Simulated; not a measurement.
Cost and result for the atomization energy of C2H7NSn (`C=[N][SnH2][CH3]`) (11 atoms, 10 bonds).

Cartesian coordinates in Å:
```
C 1.034 2.138 -0.107
N 0.344 1.369 0.608
Sn 0.458 -0.666 0.310
C -1.524 -1.319 -0.125
H 1.732 1.824 -0.904
H 0.968 3.226 0.040
H 1.549 -0.944 -0.991
H 1.048 -1.343 1.763
H -2.188 -1.014 0.684
H -1.865 -0.867 -1.056
H -1.555 -2.404 -0.223
```

The species carries charge 0 and has multiplicity 1. Correlated methods include outer-core shells of Sn, which these sets cover unevenly. Sn: def2 effective core potential. Geometry: relaxed with PBE0-D4/def2-TZVP. It is one conformer, not always the lowest. Program: an electronic-structure code. All runs use 4 threads of an Arm Neoverse V2 on a shared host. Times are those of one run each, without the atoms' runs, and a repeat can differ threefold. Electronic energies, without spin–orbit coupling; frozen cores. CCSD(T)/CBS adds CCSD(T) − MP2 in def2-TZVPP to the MP2 limit, and its time is that of the two runs behind it. T1 = 0.013. With those shells the extrapolation isn't a true limit. B3LYP takes the VWN-RPA correlation (the form of Gaussian; ORCA's B3LYP/G).

CCSD(T)/CBS is a level of theory with its own doubt, some kJ/mol a heavy atom from the limit and from the frozen cores, so smaller differences don't rank the functionals.

| level | functions | wall time |
| --- | --- | --- |
| PBE-D4/def2-TZVPP (with forces) | 241 | 2 s |
| PBE0-D4/def2-TZVPP | 241 | 2.4 s |
| r2SCAN-D4/def2-TZVPP (with forces) | 241 | 3.5 s |
| B3LYP-D4/def2-TZVPP (with forces) | 241 | 3.8 s |
| B2PLYP/def2-TZVPP | 241 | 4.5 s |
| ωB97X-V/def2-TZVPP | 241 | 6.5 s |
| ωB97M-V/def2-TZVPP (with forces) | 241 | 9.5 s |
| MP2/def2-QZVPP | 463 | 18 s |
| CCSD(T)/def2-TZVPP | 241 | 2.7 min |
| CCSD(T)/CBS(def2) | – | 3 min |

(1) What atomization energy does each give, and how far from CCSD(T)/CBS? (An estimate is asked.)

Answers

(1) The calculation gave: 
| level | atomization (kcal/mol) | difference from CCSD(T)/CBS | per bond |
| --- | --- | --- | --- |
| PBE-D4/def2-TZVPP (with forces) | 900.9 | 11.5 | 1.1 |
| PBE0-D4/def2-TZVPP | 884.1 | -5.3 | -0.5 |
| r2SCAN-D4/def2-TZVPP (with forces) | 882.9 | -6.5 | -0.7 |
| B3LYP-D4/def2-TZVPP (with forces) | 887.6 | -1.8 | -0.2 |
| B2PLYP/def2-TZVPP | 876.3 | -13.1 | -1.3 |
| ωB97X-V/def2-TZVPP | 890.3 | 0.9 | 0.1 |
| ωB97M-V/def2-TZVPP (with forces) | 887.2 | -2.2 | -0.2 |
| MP2/def2-QZVPP | 881.1 | -8.3 | -0.8 |
| CCSD(T)/def2-TZVPP | 865.8 | -23.6 | -2.4 |
| CCSD(T)/CBS(def2) | 889.4 | 0.0 | 0.0 |

The D4 term adds +7.8 kcal/mol with B3LYP and +4.1 kcal/mol with PBE0; it sums over pairs of atoms, weighted by their polarisabilities, and B3LYP, whose exchange is more repulsive, gets the larger term. In def2-TZVPP, CCSD(T) changes the Hartree–Fock value by +241.5 kcal/mol (the triples alone add +14.3 kcal/mol) and MP2 changes it by +242.7 kcal/mol; breaking electron pairs costs correlation energy, which Hartree–Fock lacks. From PBE to PBE0 (25 % exact exchange), in def2-TZVPP and without D4, the atomization energy moves by −16.0 kcal/mol: exact exchange takes away binding that semilocal exchange gives to molecules.

Spin–orbit coupling would lower the free Sn atoms strongly, and the atomization energy with them, by more than many differences here. For some Ge, Se and Sn compounds the MP2-based and the directly extrapolated limit differ by 10 to 25 kJ/mol.
